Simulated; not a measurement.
Reactions of CH$_{5}$FO$_{2}$Si (`O[SiH](O)CF`).

Isolated molecules relaxed with PBE0-D4/def2-TZVP; ΔE leaves out vibrations. CCSD(T)/CBS is the MP2 limit (def2-TZVPP, def2-QZVPP) plus CCSD(T) − MP2 in def2-TZVPP, frozen cores. This one scheme is used for every species, atoms too. Functionals use def2-TZVPP. B3LYP here is the variant with VWN-RPA as its local correlation; programs differ in this. No spin–orbit coupling; open shells (•) take unrestricted orbitals. Spin–orbit coupling would lower the free atoms: a little for F. Each species was taken in one conformer, which may not be the lowest. Close contacts that the SMILES don't draw, and that count in the energies: S···Al 2.53 Å in `F[SiH]([AlH2])S`.

```csv
reaction,B3LYP-D4 (kJ/mol),B2PLYP (kJ/mol)
`O[SiH](O)CF` + NH₃ → `N[SiH](O)O` + fluoromethane,-86,-89
`O[SiH](O)CF` + CH₄ → `C[SiH](O)O` + fluoromethane,-16,-18
`O[SiH](O)CF` → `[CH2][SiH](O)O`• + F•,439,439
`O[SiH](O)CF` → `[CH]F` + `O[SiH2]O`,384,381
`O[SiH](O)CF` → fluoromethane + `O[Si]O`,106,104
`O[SiH](O)CF` + `N[SiH2]F` → `O[SiH](O)N[SiH2]F` + fluoromethane,-95,-94
`O[SiH](O)CF` → `CO[SiH](O)F`,-176,-180
`O[SiH](O)CF` + `C[SiH](F)S[SiH](O)O` → `O[SiH](O)S[SiH](O)O` + `C[SiH](F)CF`,-2,-1
`O[SiH](O)CF` + `F[SiH]([AlH2])S` → `O[SiH]([AlH2])CF` + `O[SiH](F)S`,13,11
`O[SiH](O)CF` + `O[Si@@H](Cl)O[Si@H](F)Cl` → `O[SiH](O)O[SiH](O)Cl` + `FC[SiH](F)Cl`,-7,-8
```

Problem. Give the CCSD(T)/CBS values in the same order. (An estimate is asked.)

Solution. The calculation gave: -88, -19, 451, 383, 114, -97, -179, -1, 13, -7 kJ/mol.

Largest T1 diagnostic: 0.018, for `[CH]F`.

Wall-clock times of runs on species here (3 to 14 atoms): PBE0-D4/def2-TZVPP single point (22 runs), 0.25 to 14 s each on 2 to 4 threads, plus one NVIDIA H100 GPU for 5 of the runs; PBE0-D4/def2-TZVP vibrational analysis (12 runs), 1.7 s to 1.9 min each on 2 to 4 threads. They ran on various AMD EPYC and Arm Neoverse processors (where recorded). Some hosts and some GPUs were shared, so the times are rough. The program was a development build.
